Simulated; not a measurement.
Values are calculated unless marked as measured or tabulated.
Zn IV, 27 electrons, occupied as [Ar] 3d9.

Code: a radial shooting solver on a logarithmic mesh with Libxc functionals. Model: scalar-relativistic Kohn-Sham, r2SCAN, spin-polarised, spherical densities, finite nucleus; open shells are filled with parallel spins first; meta-GGA in the generalised Kohn-Sham scheme; Fermi nuclear charge, rms radius 3.9283 fm.

Energy parts (eV):
total: -48811.431
kinetic: 49592.541
electron-nucleus: -116505.254
Hartree: 20024.824
exchange-correlation: -1923.542

Orbitals (lengths in bohr, moments of r in powers of bohr):
[
 {"orbital": "1s down", "occ.": "1", "eigenvalue (eV)": "-9596.887", "<1/r>": "30.22", "<r>": "0.05032"},
 {"orbital": "1s up", "occ.": "1", "eigenvalue (eV)": "-9596.883", "<1/r>": "30.22", "<r>": "0.05032"},
 {"orbital": "2s up", "occ.": "1", "eigenvalue (eV)": "-1212.308", "<1/r>": "6.602", "<r>": "0.2259"},
 {"orbital": "2s down", "occ.": "1", "eigenvalue (eV)": "-1211.416", "<1/r>": "6.605", "<r>": "0.2258"},
 {"orbital": "2p up", "occ.": "3", "eigenvalue (eV)": "-1054.583", "<1/r>": "6.461", "<r>": "0.1983"},
 {"orbital": "2p down", "occ.": "3", "eigenvalue (eV)": "-1053.913", "<1/r>": "6.464", "<r>": "0.1982"},
 {"orbital": "3s up", "occ.": "1", "eigenvalue (eV)": "-176.1629", "<1/r>": "2.100", "<r>": "0.6766"},
 {"orbital": "3s down", "occ.": "1", "eigenvalue (eV)": "-174.5513", "<1/r>": "2.096", "<r>": "0.6775"},
 {"orbital": "3p up", "occ.": "3", "eigenvalue (eV)": "-128.5061", "<1/r>": "1.949", "<r>": "0.7055"},
 {"orbital": "3p down", "occ.": "3", "eigenvalue (eV)": "-126.9041", "<1/r>": "1.944", "<r>": "0.7070"},
 {"orbital": "3d up", "occ.": "5", "eigenvalue (eV)": "-51.7516", "<1/r>": "1.606", "<r>": "0.8128"},
 {"orbital": "3d down", "occ.": "4", "eigenvalue (eV)": "-50.2027", "<1/r>": "1.596", "<r>": "0.8208"},
 {"orbital": "4s up", "occ.": "0", "eigenvalue (eV)": "-34.5913", "<1/r>": "0.6557", "<r>": "2.005"},
 {"orbital": "4s down", "occ.": "0", "eigenvalue (eV)": "-34.1950", "<1/r>": "0.6489", "<r>": "2.021"},
 {"orbital": "4p up", "occ.": "0", "eigenvalue (eV)": "-25.5126", "<1/r>": "0.5517", "<r>": "2.350"},
 {"orbital": "4p down", "occ.": "0", "eigenvalue (eV)": "-25.2564", "<1/r>": "0.5458", "<r>": "2.370"}
]

The highest occupied level is 3d down at -50.203 eV. The electron density at the nucleus is 2.53e+04 e/bohr^3 (large components only).

The run behind this took 0.15 s on one thread (processor not recorded).
